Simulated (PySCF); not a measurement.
# C₆ coefficients of unlike pairs at PBE

Calculated with PySCF 2.14 from the dipole response of each species, C₆(A,B) = (3/π) ∫ α_A(iu) α_B(iu) du, in atomic units, from isotropic polarisabilities. For ions this is the dispersion term alone; charge-induced terms of lower order in 1/R come first.

| species | configuration | basis | relativity | α (bohr³) | C₆ (like pair) |
| --- | --- | --- | --- | --- | --- |
| Bi | [Xe] 4f14 5d10 6s2 6p3 (4S) | aug-cc-pwCVDZ-PP with ECP60MDF (6s5p4d1f) | core potential | 53.68 | 648.3 |
| Nb²⁺ | [Kr] 4d3 (4F) | aug-cc-pVTZ-DK (9s8p6d3f2g) | spin-free X2C | 11.69 | 60.68 |
| Rn | [Rn] (1S) | aug-cc-pVTZ-PP with ECP60MDF (6s5p4d2f) | core potential | 35.46 | 434.0 |
| Ga³⁺ | [Ar] 3d10 (1S) | aug-cc-pwCVDZ-PP with ECP10MDF (6s5p4d1f) | core potential | 1.084 | 2.000 |

**Question.** Estimate C₆ for Rn with Bi.

**Answer.** The integral gives 522.3. The combination rule 2 C_A C_B / (C_A α_B/α_A + C_B α_A/α_B) gives 518.5 and the geometric mean 530.4.

No spin-orbit coupling is included, so Bi, close to jj coupling, stand for model states.

The other pairs:

```json
{"pair": "Ga³⁺, Nb²⁺", "C₆": "9.428"}
{"pair": "Ga³⁺, Bi", "C₆": "25.31"}
{"pair": "Nb²⁺, Bi", "C₆": "188.2"}
{"pair": "Ga³⁺, Rn", "C₆": "22.63"}
{"pair": "Rn, Nb²⁺", "C₆": "159.7"}
```
